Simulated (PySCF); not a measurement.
## Spinor energies of Bk⁹⁵⁺ (berkelium, charge +95)

Start: 1s2. Calculated with PySCF 2.14 in an uncontracted even-tempered set (15 s from 45 bohr⁻², ratio 2.6; 13 p from 59 bohr⁻², ratio 2.6; 6 d from 61 bohr⁻², ratio 2.8; 3 f from 2500 bohr⁻², ratio 2.8): generalised Hartree-Fock with the X2C-1e Hamiltonian and a Gaussian nucleus; spin-orbit coupling (SO) screened by Boettger's factors.

```csv
spinor shell,electrons,"ε, screened SO (eV)",weight of nominal j (screened SO),"rms radius, screened SO (bohr)"
1s1/2,2,-147401.7,1.000,0.0140
```

```csv
quantity,screened SO
E (hartree),-10918.86139
M_J,0
⟨J²⟩,0.000
⟨L²⟩,0.000
⟨S²⟩,0.000
```

Breit and QED terms are absent; they matter most for the inner s and p1/2 levels.

Densities and radii are taken from the X2C orbitals without a picture-change correction, which distorts them close to the nucleus.
